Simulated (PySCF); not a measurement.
Positional isomers: pyridine fluoro. Isolated molecules, 0 K electronic values unless said otherwise. Strings in code marks are SMILES.

All values below come from PySCF with TPSSh-D3(BJ)/def2-TZVP // B3LYP-D3(BJ)/def2-SVP. Delta-SCF ions had no search for a lower state. Excitations are Tamm–Dancoff values on a coarser integration grid. The basis has no diffuse functions, so Rydberg states are missing or too high.

```
species        T1 excitation (TDA) (eV)  S1 excitation (TDA) (eV)  HOMO (eV)  LUMO (eV)  vertical ionisation energy (Delta-SCF) (eV)
-------------  ------------------------  ------------------------  ---------  ---------  -------------------------------------------
`c1cccnc1F`                        4.14                      5.15      -6.98        [?]                                         9.53
`Fc1cccnc1`                        4.06                      4.77      -6.86        [?]                                         9.59
`c1cc(ccn1)F`                      4.26                      4.95      -6.88        [?]                                         9.63
```

Q: What belongs in the gaps?

A: 
- `c1cccnc1F`, LUMO (eV): -1.52
- `Fc1cccnc1`, LUMO (eV): -1.54
- `c1cc(ccn1)F`, LUMO (eV): -1.23
